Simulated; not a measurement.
CH7PSSi (`C[SiH2]SP`). Total charge 0; spin multiplicity 1.

```xyz
11

C     0.200    1.721   -1.085
Si   -0.140    0.331    0.108
S     0.738   -1.467   -0.654
P     0.186   -2.821    0.877
H    -0.230    1.507   -2.066
H     1.274    1.877   -1.206
H    -0.240    2.650   -0.714
H     0.442    0.611    1.449
H    -1.602    0.109    0.279
H     0.560   -2.045    2.010
H    -1.188   -2.473    1.002
```

Question: List the harmonic frequencies (cm⁻¹, unscaled) at PBE0-D4/def2-TZVP. (Estimate.)

Answer: Computed: 69, 117, 151, 175, 201, 490, 494, 513, 654, 694, 742, 815, 825, 876, 892, 955, 1118, 1276, 1445, 1450, 2208, 2209, 2378, 2386, 3053, 3137, 3146.

Question: Is this a minimum?

Answer: Yes, all 27 modes are real.

Question: Give the ideal-gas thermochemistry at 298.15 K and 1 bar (rigid rotor, harmonic oscillator; point group Cs, symmetry number 1).

Answer: Zero-point energy 194.2 kJ/mol; H(298) − E = 216.4 kJ/mol; entropy 358.0 J/(mol·K), of which translation 167.5, rotation 113.7, vibration 76.8; G(298) − E = 109.6 kJ/mol. Modes under 100 cm⁻¹ are hindered rotations or soft bends, so the harmonic entropy is rough.

Question: And at 400, 500, 600, 800 and 1000 K?

Answer: 
```tsv
T (K)	H − E (kJ/mol)	S (J/mol/K)	G − E (kJ/mol)
400	229.1	394.4	71.3
500	243.5	426.5	30.2
600	259.4	455.5	-13.9
800	294.8	506.3	-110.2
1000	334.0	549.9	-216.0
```

Question: Rotational constants (cm⁻¹)?

Answer: 0.3015, 0.05291, 0.04667.

Wall-clock times of runs on this molecule (11 atoms): PBE0-D4/def2-TZVP relaxation, 19 s; PBE0-D4/def2-TZVP vibrational analysis, 1.8 min. They ran on 4 threads of Arm Neoverse V2. The hosts were shared, so the times are rough. The program was a development build.
